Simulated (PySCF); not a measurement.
## TDDFT excited states: C2H8O2Si

Species: C2H8O2Si.
Z-matrix (Å and degrees, PBE0-D3(BJ)/def2-SVP geometry), rows numbered from 1:
```
C 
O   1  1.4017
Si  2  1.6584  1  123.81
O   3  1.6575  2  112.46  1    65.54
C   4  1.4009  3  124.37  2    68.56
H   1  1.1058  2  111.94  3    57.02
H   1  1.1045  2  111.94  3   -64.27
H   1  1.1004  2  108.83  3   176.27
H   3  1.4880  2  104.78  1  -174.27
H   3  1.4879  2  110.67  1   -51.22
H   5  1.1060  4  112.12  3    47.30
H   5  1.1007  4  108.93  3   166.67
H   5  1.1044  4  111.75  3   -73.97
```

Method used: PySCF, TDDFT B3LYP/def2-SVPD, vertical, gas phase, core orbitals frozen in the response.

Q: List the vertical singlet excitations with oscillator strengths and describe the spectrum.

A: 

| state | E (eV) | λ (nm) | ν̃ (cm⁻¹) | f | main configurations (H = HOMO, L = LUMO) |
| --- | --- | --- | --- | --- | --- |
| S1 | 7.28 | 170.4 | 58690 | 0.0004 | H→L (95%) |
| S2 | 7.49 | 165.5 | 60410 | 0.0008 | H-1→L (81%), H→L+1 (15%) |
| S3 | 7.62 | 162.7 | 61480 | 0.014 | H-2→L (90%) |
| S4 | 7.69 | 161.3 | 62010 | 0.028 | H→L+1 (79%), H-1→L (11%) |
| S5 | 7.87 | 157.5 | 63500 | 0.012 | H-1→L+1 (72%), H-2→L+1 (11%) |
| S6 | 7.93 | 156.4 | 63920 | 0.0037 | H-2→L+1 (79%) |
| S7 | 8.03 | 154.5 | 64740 | 0.051 | H→L+2 (77%), H-1→L+1 (9%) |
| S8 | 8.11 | 152.9 | 65410 | 0.017 | H→L+3 (73%), H-1→L+2 (20%) |
| S9 | 8.23 | 150.6 | 66400 | 0.012 | H-1→L+2 (68%), H→L+3 (17%) |
| S10 | 8.29 | 149.6 | 66860 | 0.019 | H-2→L+2 (62%), H-1→L+3 (20%) |

Triplets, Tamm–Dancoff:

| state | E (eV) | λ (nm) | main configurations (H = HOMO, L = LUMO) |
| --- | --- | --- | --- |
| T1 | 7.09 | 174.9 | H→L (88%) |
| T2 | 7.28 | 170.4 | H-1→L (44%), H→L+1 (44%) |
| T3 | 7.40 | 167.6 | H→L+1 (44%), H-1→L (43%) |
| T4 | 7.42 | 167.2 | H-2→L (73%), H-1→L+1 (9%) |

The lowest singlet comes at 170 nm (702 kJ/mol) in the vacuum ultraviolet; it is dark (f under 0.0005); its leading configuration is HOMO→LUMO (95%). The most intense listed level is S7 at 8.03 eV (154 nm, f = 0.051), 0.75 eV above S1. Löwdin shares by element: HOMO oxygen 67%, carbon 15% (atoms not listed hold the other 18%); LUMO carbon 30%, silicon 20%, oxygen 7% or more (atoms not listed hold the other 43%). Of the 10 states listed, 7 reach f = 0.01 and 1 stays under 0.0005. Orbital energies (eV): HOMO-3 -9.20, HOMO-2 -8.35, HOMO-1 -8.25, HOMO -8.00, LUMO 0.25, LUMO+1 0.64, LUMO+2 0.91. The oscillator strengths of these states sum to 0.157; summed over the whole spectrum of an exact calculation they would give the number of electrons, 50 (Thomas–Reiche–Kuhn). The vertical ionisation energy (ΔSCF) is 10.20 eV, 1.91 eV above S10. Singlets were solved by full linear response, triplets in the Tamm–Dancoff approximation.

The run took 2.4 min of wall time (grids of density and orbitals included) on Intel Xeon Platinum 8259CL at 2.50 GHz, one thread, no GPU, shared host with 96 logical CPUs at a one-minute load of 52, and the process peaked at 0.81 GiB of memory.

One conformer stands for the species.
